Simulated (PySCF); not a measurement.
PySCF was given this input:
```python
from pyscf import gto, scf, dft

mol = gto.Mole()
mol.atom = '''
    C    -0.007850    1.377404   -0.513607
    S     0.002549   -0.002333    0.664816
    C     0.003874   -1.373765   -0.523307
    H    -0.009534    2.291986    0.069400
    H     0.883687    1.332437   -1.133295
    H    -0.903678    1.324796   -1.126468
    H     0.010004   -2.292417    0.053236
    H    -0.892387   -1.324474   -1.135809
    H     0.894977   -1.316832   -1.142635
'''
mol.basis = '6-31g*'
mol.charge = 0
mol.spin = 0
mol.verbose = 4
mol.build()

mf = dft.RKS(mol)
mf.xc = 'pbe0'
mf = mf.density_fit(auxbasis='def2-universal-jkfit')
mf.kernel()
```

Q: Give the HOMO-LUMO gap at the level PySCF with DF-PBE0/6-31G*.

A: 7.63 eV

Q: Estimate the total energy that DF-PBE0/6-31G* returns for this input.

A: -477.7482 Eh

Q: What dipole moment does DF-PBE0/6-31G* give?

A: 1.81 D

Q: What is the computed Mulliken (on the basis functions themselves) charges in atom order (DF-PBE0/6-31G*)?

A: C1 -0.68, S2 0.10, C3 -0.68, H4 0.22, H5 0.21, H6 0.21, H7 0.22, H8 0.21, H9 0.21

Q: Predict the HOMO energy from DF-PBE0/6-31G*.

A: -6.13 eV

Q: Predict the nuclear repulsion energy from DF-PBE0/6-31G*.

A: 110.9206 Eh
